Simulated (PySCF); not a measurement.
C4H7O2, doublet, geometry from GFN2-xTB.

Here is a job for PySCF.
```python
from pyscf import gto, scf

mol = gto.M(
    atom='''
C     0.59897094    1.24885200    0.15955364
C     1.40570993    0.04186595   -0.18560161
O     0.63998807   -1.01955157   -0.71613892
C    -0.52315057   -1.23203372    0.04715519
C    -1.39176690    0.02645311    0.03478837
O    -0.69746739    1.12408553    0.58826941
H     1.08959805    2.09433224    0.60908430
H     1.94997237   -0.32539905    0.71442836
H     2.15598712    0.28809110   -0.94310172
H    -1.05001334   -2.06848449   -0.41340662
H    -0.25934805   -1.48825256    1.08495960
H    -1.67272853    0.25579124   -1.00256336
H    -2.29221360   -0.10317418    0.63818200
''',
    basis='6-31g',
    spin=1,
    verbose=4,
)

mf = scf.UHF(mol)
mf.kernel()
```

### Question
What does this run give for the total energy, nuclear repulsion energy, number of basis functions, Mulliken (on the basis functions themselves) charges in atom order, dipole moment?

### Answer

| Quantity | Value |
|---|---|
| total energy | -305.052574 Ha |
| nuclear repulsion energy | 253.7835 Eh |
| number of basis functions | 68 |
| Mulliken (on the basis functions themselves) charges in atom order | C1 0.17, C2 -0.04, O3 -0.67, C4 -0.03, C5 0.01, O6 -0.68, H7 0.17, H8 0.16, H9 0.20, H10 0.19, H11 0.16, H12 0.18, H13 0.18 |
| dipole moment | 0.87 D |

These values belong to the state on which the SCF converged, which isn't shown to be the lowest.
